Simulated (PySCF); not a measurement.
Cl5Nb, charge -1, doublet, at a GFN2-xTB geometry (such geometries of metal compounds can be far from the true shape) (the multiplicity is a formal guess) (core potentials on Nb).

PySCF was given this input:
```python
from pyscf import gto, scf, dft

mol = gto.M(
    atom='''
Nb   -0.08605415    0.01826542    0.05623721
Cl    1.86039851   -0.39487872   -1.21578815
Cl    0.97858169   -1.02629909    2.00042968
Cl   -1.12922243    1.05827333   -1.90198452
Cl   -1.53365921   -1.72671987   -0.09399808
Cl    0.03144382    2.04557246    1.07571015
''',
    basis='def2-sv(p)',
    ecp={'Nb': 'def2-sv(p)'},
    charge=-1,
    spin=1,
    verbose=3,
)

mf = dft.UKS(mol)
mf.xc = 'tpss'
mf = mf.density_fit(auxbasis='def2-universal-jkfit')
mf.kernel()
```

Problem. What nuclear repulsion energy does DF-TPSS/def2-SV(P) run with PySCF give?

Solution. 668.2905 Eh

Problem. What number of basis functions does DF-TPSS/def2-SV(P) give?

Solution. 114

Problem. What is the computed HOMO energy (DF-TPSS/def2-SV(P))?

Solution. -0.13 eV

Problem. What is the computed <S^2> (DF-TPSS/def2-SV(P))?

Solution. 0.754

Problem. Give the Mulliken (on the basis functions themselves) charges in atom order at the level DF-TPSS/def2-SV(P).

Solution. Nb1 0.54, Cl2 -0.29, Cl3 -0.35, Cl4 -0.35, Cl5 -0.28, Cl6 -0.28

Problem. Give the total energy at the level DF-TPSS/def2-SV(P).

Solution. -2357.741312 Ha

These values belong to the state on which the SCF converged, which isn't shown to be the lowest.

Problem. Roughly what does it cost on one core?

Solution. roughly 90 core-seconds.
